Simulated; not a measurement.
Isolated molecules relaxed with PBE0-D4/def2-TZVP; ΔE leaves out vibrations. CCSD(T)/CBS adds triple-zeta CCSD(T) − MP2 to the extrapolated MP2 energy (def2 sets, frozen cores). This one scheme is used for every species. Functionals use def2-TZVPP. B3LYP here is the variant with VWN-RPA as its local correlation; programs differ in this. Each species was taken in one conformer, which may not be the lowest.

Reaction (cleavage of the Al–Si bond): `C=[CH][Al]([F])[SiH3]` + H–F → `C=[CH][Al]([F])[F]` + SiH₄

| level | ΔE (kJ/mol) |
| --- | --- |
| PBE | -164.2 |
| B3LYP | -190.7 |
| MP2/def2-QZVPP | -188.9 |
| MP2/CBS(def2) | -187.5 |

Question: What does CCSD(T)/CBS give? (Estimate.)

Answer: the program gave: -180.2 kJ/mol. The listed levels differ from it by 16.0, -10.5, -8.7, -7.3 kJ/mol.

Largest T1 diagnostic among the species: 0.013.

The D4 term adds +6.3 kJ/mol with B3LYP and +3.8 kJ/mol with PBE0; it sums over pairs of atoms, weighted by their polarisabilities, and B3LYP, whose exchange is more repulsive, gets the larger term. In def2-TZVPP, CCSD(T) changes the Hartree–Fock value by +24.5 kJ/mol (the triples alone add +3.7 kJ/mol) and MP2 changes it by +17.1 kJ/mol.

CCSD(T)/CBS has its own doubt, a few kJ/mol and more with outer-core shells, so smaller differences from it don't rank the levels.

Wall-clock times of runs on species here (2 to 11 atoms): PBE0-D4/def2-TZVPP single point (4 runs), 0.15 to 3 s each; CCSD(T)/def2-TZVPP single point (4 runs), 0.25 to 84 s each. They ran on 2 to 4 threads of Intel Xeon at 2.8 GHz (where recorded). Some hosts were shared, and the program was a development build.
